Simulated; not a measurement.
**Molecular dynamics of ClF2HSi**

input.yaml

```yaml
crystal:
  periodic: [false, false, false]
  atoms:
    - { symbol: Si, position_ang: [0.006229, 0.030179, -0.020244] }
    - { symbol: F, position_ang: [-0.020861, 0.014449, 1.599004] }
    - { symbol: H, position_ang: [1.409444, -0.000314, -0.497494] }
    - { symbol: Cl, position_ang: [-0.995126, 1.688355, -0.681651] }
    - { symbol: F, position_ang: [-0.774987, -1.291969, -0.534616] }
basis:
  gaussian: { orbitals: def2-SVP }
hamiltonian:
  xc: pbe
md:
  timestep: 0.5
  n_steps: 250
  ensemble: nvt_nose_hoover
  temperature: 500.0
  initial_velocities: maxwell_boltzmann
  seed: 831677
```

Launched with:

```bash
$ dft run input.yaml --threads 1 --pin off --max-ram 2048MiB --backend cpu --events-out ev --progress --plain --runs-dir out
```

It starts from a relaxed structure.

Output, in part (one step line in 9, the closing report, with atoms numbered from 0):

```
md step     0: t =     0.00 fs  T =   500.0 K  F+E_penalty+E_count = -25829.68326135 eV  E_kin = 0.193890 eV  conserved = -25829.48937135 eV  (24 SCF iters)
md step     9: t =     4.50 fs  T =   308.6 K  F+E_penalty+E_count = -25829.60889616 eV  E_kin = 0.119658 eV  conserved = -25829.48925813 eV  (28 SCF iters)
md step    18: t =     9.00 fs  T =    70.0 K  F+E_penalty+E_count = -25829.51617445 eV  E_kin = 0.027155 eV  conserved = -25829.48913091 eV  (22 SCF iters)
md step    27: t =    13.50 fs  T =   170.1 K  F+E_penalty+E_count = -25829.55486778 eV  E_kin = 0.065971 eV  conserved = -25829.48919418 eV  (28 SCF iters)
md step    36: t =    18.00 fs  T =   388.1 K  F+E_penalty+E_count = -25829.63866006 eV  E_kin = 0.150483 eV  conserved = -25829.48935533 eV  (28 SCF iters)
md step    45: t =    22.50 fs  T =   329.5 K  F+E_penalty+E_count = -25829.61458693 eV  E_kin = 0.127771 eV  conserved = -25829.48927799 eV  (28 SCF iters)
md step    54: t =    27.00 fs  T =   151.2 K  F+E_penalty+E_count = -25829.54437594 eV  E_kin = 0.058624 eV  conserved = -25829.48916538 eV  (28 SCF iters)
md step    63: t =    31.50 fs  T =   161.8 K  F+E_penalty+E_count = -25829.54786109 eV  E_kin = 0.062751 eV  conserved = -25829.48919074 eV  (29 SCF iters)
md step    72: t =    36.00 fs  T =   326.5 K  F+E_penalty+E_count = -25829.61027476 eV  E_kin = 0.126613 eV  conserved = -25829.48927667 eV  (28 SCF iters)
md step    81: t =    40.50 fs  T =   350.2 K  F+E_penalty+E_count = -25829.61703336 eV  E_kin = 0.135814 eV  conserved = -25829.48931570 eV  (28 SCF iters)
md step    90: t =    45.00 fs  T =   164.2 K  F+E_penalty+E_count = -25829.54281217 eV  E_kin = 0.063687 eV  conserved = -25829.48917700 eV  (28 SCF iters)
md step    99: t =    49.50 fs  T =   105.9 K  F+E_penalty+E_count = -25829.51916802 eV  E_kin = 0.041065 eV  conserved = -25829.48914483 eV  (29 SCF iters)
md step   108: t =    54.00 fs  T =   277.6 K  F+E_penalty+E_count = -25829.58403191 eV  E_kin = 0.107661 eV  conserved = -25829.48924310 eV  (29 SCF iters)
md step   117: t =    58.50 fs  T =   422.9 K  F+E_penalty+E_count = -25829.63640342 eV  E_kin = 0.163981 eV  conserved = -25829.48929368 eV  (28 SCF iters)
md step   126: t =    63.00 fs  T =   349.1 K  F+E_penalty+E_count = -25829.60307945 eV  E_kin = 0.135380 eV  conserved = -25829.48924213 eV  (28 SCF iters)
md step   135: t =    67.50 fs  T =   208.4 K  F+E_penalty+E_count = -25829.54515171 eV  E_kin = 0.080823 eV  conserved = -25829.48917209 eV  (29 SCF iters)
md step   144: t =    72.00 fs  T =   227.0 K  F+E_penalty+E_count = -25829.54962813 eV  E_kin = 0.088017 eV  conserved = -25829.48916696 eV  (28 SCF iters)
md step   153: t =    76.50 fs  T =   358.8 K  F+E_penalty+E_count = -25829.59653804 eV  E_kin = 0.139147 eV  conserved = -25829.48930708 eV  (28 SCF iters)
md step   162: t =    81.00 fs  T =   323.8 K  F+E_penalty+E_count = -25829.57744573 eV  E_kin = 0.125556 eV  conserved = -25829.48921170 eV  (27 SCF iters)
md step   171: t =    85.50 fs  T =   283.7 K  F+E_penalty+E_count = -25829.55702141 eV  E_kin = 0.110022 eV  conserved = -25829.48917698 eV  (27 SCF iters)
md step   180: t =    90.00 fs  T =   350.2 K  F+E_penalty+E_count = -25829.57754242 eV  E_kin = 0.135794 eV  conserved = -25829.48923182 eV  (28 SCF iters)
md step   189: t =    94.50 fs  T =   378.5 K  F+E_penalty+E_count = -25829.58173107 eV  E_kin = 0.146781 eV  conserved = -25829.48922191 eV  (28 SCF iters)
md step   198: t =    99.00 fs  T =   295.5 K  F+E_penalty+E_count = -25829.54304958 eV  E_kin = 0.114570 eV  conserved = -25829.48919648 eV  (28 SCF iters)
md step   207: t =   103.50 fs  T =   194.3 K  F+E_penalty+E_count = -25829.49913308 eV  E_kin = 0.075357 eV  conserved = -25829.48912490 eV  (28 SCF iters)
md step   216: t =   108.00 fs  T =   242.1 K  F+E_penalty+E_count = -25829.51341086 eV  E_kin = 0.093885 eV  conserved = -25829.48912724 eV  (29 SCF iters)
md step   225: t =   112.50 fs  T =   422.2 K  F+E_penalty+E_count = -25829.57622174 eV  E_kin = 0.163702 eV  conserved = -25829.48924056 eV  (28 SCF iters)
md step   234: t =   117.00 fs  T =   467.8 K  F+E_penalty+E_count = -25829.58375025 eV  E_kin = 0.181395 eV  conserved = -25829.48922996 eV  (28 SCF iters)
md step   243: t =   121.50 fs  T =   340.4 K  F+E_penalty+E_count = -25829.52518554 eV  E_kin = 0.131982 eV  conserved = -25829.48913827 eV  (27 SCF iters)
md step   250: t =   125.00 fs  T =   310.0 K  F+E_penalty+E_count = -25829.50806020 eV  E_kin = 0.120229 eV  conserved = -25829.48908754 eV  (25 SCF iters)
Total energy: -25829.50808561 eV, -949.2169142767 hartree
Atom 0 at    -0.035497     0.003192    -0.008244 Å, force     1.802527     1.873896    -2.238705 eV/Å
Atom 1 at    -0.026229     0.050164     1.545349 Å, force    -0.035970    -0.146115     2.635433 eV/Å
Atom 2 at     1.360801     0.026459    -0.571721 Å, force    -0.273455    -0.092388     0.281735 eV/Å
Atom 3 at    -0.978417     1.690128    -0.661596 Å, force    -0.317063     0.145639    -0.116132 eV/Å
Atom 4 at    -0.736535    -1.292519    -0.532183 Å, force    -1.176039    -1.781031    -0.562330 eV/Å
Dipole moment:     0.149563    -0.022191    -0.041007 e Å
```

All steps were run. The conserved energy stayed within 0.06 meV per atom of its start (net change 0.057 meV per atom), so the integration is sound. The mean temperature of the second half is 37 % below the set value. A run of 0.12 ps of so small a system gives no equilibrium averages.

The same pairs are bonded in the first frame and the last. Pairs count as bonded within 1.25 times the sum of covalent radii (0.12 Å more for H–H).

Last frame:

```xyz
5
Properties=species:S:1:pos:R:3
Si -0.035 0.003 -0.008
F -0.026 0.050 1.545
H 1.361 0.026 -0.572
Cl -0.978 1.690 -0.662
F -0.737 -1.292 -0.532
```

Time of the run: 2.5 min on 1 thread of AMD EPYC 9R45 96-Core Processor (Zen 5) (shared host), peak memory 0.12 GiB.
